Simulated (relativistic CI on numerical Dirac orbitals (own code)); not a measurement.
Lv LXIV: q coefficients and field-shift factors

These numbers are calculated, not measured: Dirac-Coulomb-Breit CI, KLI orbitals optimised for each configuration, derivatives by finite differences, unscaled Slater integrals, QED left out (own radial code, finite nucleus).

CI space (outside the closed core [Kr] 4d10): 4f7.

With x = (α/α₀)² − 1 an excitation energy changes as ω = ω₀ + qx; K = 2q/ω₀ is the relative enhancement. Terms are leading LS components, so labels can repeat. The field-shift factor is F = δν/δ⟨r²⟩ for the transition from the lowest level.

Lowest level 4f7 4D°_7/2.

| Level | ω₀ (cm⁻¹) | q (cm⁻¹) | K | F (GHz/fm²) |
| --- | --- | --- | --- | --- |
| 4f7 6P°_7/2 | 328197 | 378300 | 2.31 | 192 |
| 4f7 4H°_9/2 | 392296 | 363800 | 1.85 | 193 |
| 4f7 4F°_5/2 | 396245 | 371000 | 1.87 | 195 |
| 4f7 2L°_17/2 | 404744 | 349800 | 1.73 | 191 |
| 4f7 2H°_11/2 | 436816 | 363100 | 1.66 | 198 |
| 4f7 2F°_7/2 | 441471 | 371000 | 1.68 | 201 |
| 4f7 2I°_13/2 | 443269 | 358000 | 1.62 | 197 |
| 4f7 2G°_9/2 | 462761 | 365000 | 1.58 | 200 |
| 4f7 4S°_3/2 | 467552 | 386900 | 1.65 | 209 |
| 4f7 4I°_15/2 | 475485 | 361800 | 1.52 | 202 |
| 4f7 4H°_11/2 | 504124 | 369200 | 1.46 | 207 |
| 4f7 4D°_5/2 | 514463 | 378800 | 1.47 | 211 |
| 4f7 2I°_13/2 | 523512 | 365500 | 1.4 | 207 |
| 4f7 2G°_7/2 | 539314 | 374400 | 1.39 | 212 |
| 4f7 4D°_3/2 | 561974 | 392800 | 1.4 | 221 |
| 4f7 2H°_9/2 | 584819 | 379200 | 1.3 | 219 |
| 4f7 4D°_1/2 | 587111 | 392400 | 1.34 | 224 |
| 4f7 2F°_5/2 | 672342 | 420200 | 1.25 | 243 |
| 4f7 8S°_7/2 | 697324 | 740100 | 2.12 | 381 |
| 4f7 6D°_9/2 | 752592 | 736900 | 1.96 | 385 |
| 4f7 6I°_17/2 | 762375 | 725000 | 1.9 | 384 |
| 4f7 6P°_5/2 | 776334 | 739700 | 1.91 | 388 |
| 4f7 6I°_11/2 | 778398 | 735000 | 1.89 | 388 |

At this charge energies of transitions that change n are usually good to better than 1 %, and those within a shell (Δn = 0) to a few per cent.
